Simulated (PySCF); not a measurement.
# Dipole moment and polarisability of methyl cyclopropanecarboxylate

Species: methyl cyclopropanecarboxylate, C5H8O2.
Numbering: `[CH3:1][O:2][C:3](=[O:4])[CH:5]1[CH2:6][CH2:7]1` (hydrogens: H8, H9, H10 on C1; H11 on C5; H12, H13 on C6; H14, H15 on C7)

Cartesian coordinates in Å at the GFN2-xTB level; atoms count from 1:
```
atom  x, y, z in Å
C1     2.7704    0.0492    0.0618
O2     1.4964   -0.5149    0.3383
C3     0.4356    0.1881   -0.0944
O4     0.5282    1.2349   -0.6833
C5    -0.8302   -0.4985    0.2527
C6    -1.9837   -0.3668   -0.7119
C7    -2.0253    0.3633    0.5808
H8     2.8610    1.0311    0.5312
H9     3.5034   -0.6397    0.4732
H10    2.9093    0.1612   -1.0156
H11   -0.6927   -1.4300    0.7834
H12   -2.6180   -1.2283   -0.8507
H13   -1.8004    0.2076   -1.6070
H14   -2.6889    0.0199    1.3591
H15   -1.8697    1.4309    0.5604
```

Level: wB97X-D/def2-SVPD (PySCF), static field, nuclei fixed, core orbitals frozen in the response. The polarisability tensor in these axes (au):

```
x   80.33 -0.14  0.91
y   -0.14 58.11 -1.79
z    0.91 -1.79 55.99
```

Question: What are the eigenvalues, a third of the trace, and Δα (Δα² = ½Σ(αi − αj)² over the three pairs)?

Answer: Principal values 54.94, 59.12 and 80.36 au; mean 64.81 au = 9.60 Å³ = 10.69 × 10⁻⁴⁰ C²·m²/J; Δα = 23.61 au (36 % of the mean).

Question: What is the dipole moment, and where does it point?

Answer: (0.00, -1.51, 0.85) D, 1.73 D in size, pointing from the negative to the positive side. Measured along this direction, the outermost atoms are O4 at the negative end and H11 at the positive end.

Question: Refractivity n − 1 of an ideal gas of it at 500 K and 1 atm, from the electronic α?

Answer: N = p/kT = 1.4678 × 10¹⁹ cm⁻³, so n − 1 = 2π × N × 9.60 × 10⁻²⁴ cm³ = 886 × 10⁻⁶ at long wavelengths, for an ideal gas.

Question: Find the Langevin capture rate constant for NH4+ (18.034 u) meeting this molecule (100.052 u), k = 2.342 × 10⁻⁹ cm³/s × √(α in Å³ / reduced mass in u).

Answer: The reduced mass is 15.28 u, so k = 1.86 × 10⁻⁹ cm³/s. The formula leaves out the permanent dipole, which adds to the capture rate.

Question: In TDDFT the mean static polarisability is Σ f/ω² over all singlet excitations (ω in hartree). How much of it do the 8 lowest give? Their energies (eV) and oscillator strengths: 6.08, 0.0004; 8.02, 0.3150; 8.16, 0.0309; 8.26, 0.0077; 8.37, 0.1463; 8.77, 0.0180; 8.86, 0.0023; 8.93, 0.0013.

Answer: They add up to 5.81 au, 9.0 % of the 64.81 au; the largest single term is 3.62 au, from the state at 8.02 eV. Terms in order: 0.01, 3.62, 0.34, 0.08, 1.54, 0.17, 0.02, 0.01 au. Higher excitations give the rest. The strengths listed sum to 0.522.

Question: In a dilute gas of rigid molecules at 500 K, how does the orientational term μ²/3kT compare with the electronic polarisability?

Answer: In Gaussian units μ²/3kT = 14.47 Å³ against 9.60 Å³, a ratio of 1.51; the Debye molar polarisation (4π/3)N_A(α + μ²/3kT) is 60.7 cm³/mol, leaving out the vibrational part.

The structure is a single GFN2-xTB conformer in the gas phase; no vibrational or solvent corrections.

Time and hardware: the TDDFT wB97X-D/def2-SVPD run behind this (15 atoms in its input) took 38 s on one thread of Arm Neoverse V2, with a peak memory of 0.86 GiB. The host was shared with other jobs.
